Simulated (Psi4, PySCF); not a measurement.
Here is a job for PySCF.
```python
from pyscf import gto, scf, mp

mol = gto.Mole()
mol.atom = '''
    N     2.26898850   -0.34589154    0.26581677
    C     0.91756321   -0.12718200    0.07978234
    C     0.32384857    1.05784892    0.51488921
    C    -1.03918263    1.24264988    0.39414758
    C    -1.83576132    0.25579586   -0.16255361
    C    -1.25309513   -0.92291663   -0.59783701
    C     0.10910245   -1.11615687   -0.48096117
    H     2.68780582   -1.05943881   -0.30846466
    H     2.83930297    0.47425910    0.39407885
    H     0.94292242    1.83040004    0.94949780
    H    -1.48309267    2.16698132    0.73495964
    H    -2.90066566    0.40457570   -0.25771264
    H    -1.86492136   -1.69850304   -1.03570909
    H     0.56087799   -2.03726852   -0.82217146
'''
mol.basis = '6-31g**'
mol.verbose = 4
mol.build()

mf = scf.RHF(mol)
mf.kernel()

pt = mp.MP2(mf, frozen=7)
pt.kernel()
print('E(MP2) = %.10f' % pt.e_tot)
```

**Question.** Write the same job for Psi4.

**Answer.** Several could match; the one computed here: 
```
memory 2 GB

molecule mol {
0 1
  N     2.268988   -0.345892    0.265817
  C     0.917563   -0.127182    0.079782
  C     0.323849    1.057849    0.514889
  C    -1.039183    1.242650    0.394148
  C    -1.835761    0.255796   -0.162554
  C    -1.253095   -0.922917   -0.597837
  C     0.109102   -1.116157   -0.480961
  H     2.687806   -1.059439   -0.308465
  H     2.839303    0.474259    0.394079
  H     0.942922    1.830400    0.949498
  H    -1.483093    2.166981    0.734960
  H    -2.900666    0.404576   -0.257713
  H    -1.864921   -1.698503   -1.035709
  H     0.560878   -2.037269   -0.822171
}

set basis 6-31g**
set reference rhf
set freeze_core true
set mp2_type conv
set scf_type pk
set puream true
set d_convergence 1e-8

energy('mp2')
print_variables()
```

Both were run: PySCF gave -286.696643 Eh and Psi4 -286.696643 Eh, 0.000 mEh apart.
